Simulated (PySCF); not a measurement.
All values below come from PySCF with TPSSh-D3(BJ)/def2-TZVP // PBE-D3(BJ)/def2-SVP. Gas-phase values, no solvent. One relaxed conformer stands for a flexible species; it need not be the lowest. 

Reference species: [Co(formamidinato)2] (doublet; the order of the spin states depends on the level) (neutral, multiplicity 2).

- charge on the central atom (Mulliken): 0.33 e
- mean distance from the central atom to its bonded neighbours: 2.054 Å
- coordination number: 6

Changed species: [Mn(formamidinato)2] (excited doublet) (M = Mn, multiplicity 2; the reference has M = Co, multiplicity 2).

Task: Give the shifts of the charge on the central atom (Mulliken), mean distance from the central atom to its bonded neighbours and coordination number.

Result: the charge on the central atom (Mulliken) rises by 0.21 e, to 0.54 e; the mean distance from the central atom to its bonded neighbours falls by 0.060 Å, to 1.994 Å; the coordination number is nearly the same.
